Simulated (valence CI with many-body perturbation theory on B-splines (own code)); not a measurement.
# Level structure of Am⁴⁺

Computed by configuration interaction combined with many-body perturbation theory (CI+MBPT): five valence electrons over a frozen Dirac-Fock core [Rn], a basis of 7 s, 7 p, 7 d, 7 f, 4 g, 2 h functions for each j, with the one-electron correlation potential Σ1, the two-electron term Σ2, the three-electron term Σ3, Breit, model QED; the open f shell's mean field enters the energy denominators; selected CI, second order for the rest, scaled by the run's own slope (own B-spline code, finite nucleus).

With an open or low-lying f shell, different configurations can be misplaced against each other by up to about 5,000 cm⁻¹. No measured levels were compared; by estimate terms of the open shell hold to a few per cent of their energy, and close levels can change places. Core correlation moves these levels by up to 3400 cm⁻¹, and in measured spectra 5 to 20 % of such shifts remained as error; rates that hang on mixing are uncertain with them. Not all symmetries were solved, so the list stops early. Among the levels kept, up to 640 cm⁻¹ of a level comes from second order outside the variational space, and about a tenth of that is noise between levels of different J, which matters for small intervals. Only levels of the ground parity were solved; by the run's estimate the other parity begins above the list, which can be wrong where configurations are misplaced.

Levels 1 to 9 of 9, with energies above the lowest level, 5f5 6H°_5/2. "Leading %" is the weight of the configuration and term that name the level; weights of strongly mixed levels are sums over their largest components and can fall short. In the jj column 3d3/2^4 stands for four electrons in 3d with j = 3/2.

```tsv
No.	Configuration	Term	J	E (cm⁻¹)	Leading %	g	Leading jj	Second component
1	5f5	6H°	5/2	0.0	63	0.432	5f5/2^5 (53 %)	26 % 5f5 4G°
2	5f5	6H°	7/2	4347	78	0.866	5f5/2^4 5f7/2 (67 %)	16 % 5f5 4G°
3	5f5	6H°	9/2	8116	83	1.067	5f5/2^3 5f7/2^2 (58 %)	7 % 5f5 4G°
4	5f5	6F°	5/2	8203	46	1.136	5f5/2^4 5f7/2 (47 %)	16 % 5f5 4F°
5	5f5	6F°	3/2	8321	68	0.983	5f5/2^4 5f7/2 (70 %)	15 % 5f5 4F°
6	5f5	6F°	1/2	8611	79	-0.521	5f5/2^4 5f7/2 (52 %)	16 % 5f5 4D°
7	5f5	6H°	11/2	11258	79	1.170	5f5/2^3 5f7/2^2 (46 %)	9 % 5f5 4I°
8	5f5	6F°	7/2	11957	66	1.320	5f5/2^3 5f7/2^2 (48 %)	15 % 5f5 4F°
9	5f5	6H°	13/2	13855	66	1.217	5f5/2^3 5f7/2^2 (40 %)	19 % 5f5 4I°
```

Names give the largest LS component (configuration and term), which can be under half, so a name can repeat, a term be missing and a line seem to break the LS rules; names also repeat where a configuration has a term twice.

The ionisation energy to 5f4 5I_4 of the next ion comes out as 52.399 eV (NIST: 50 ± 1.9 eV (theoretical)). All 9 levels together are meant to be complete up to 15278 cm⁻¹.

Time and hardware: the calculation behind this took 40 min of wall time on one thread of Intel Xeon at 2.3 GHz. The host was shared with other jobs.
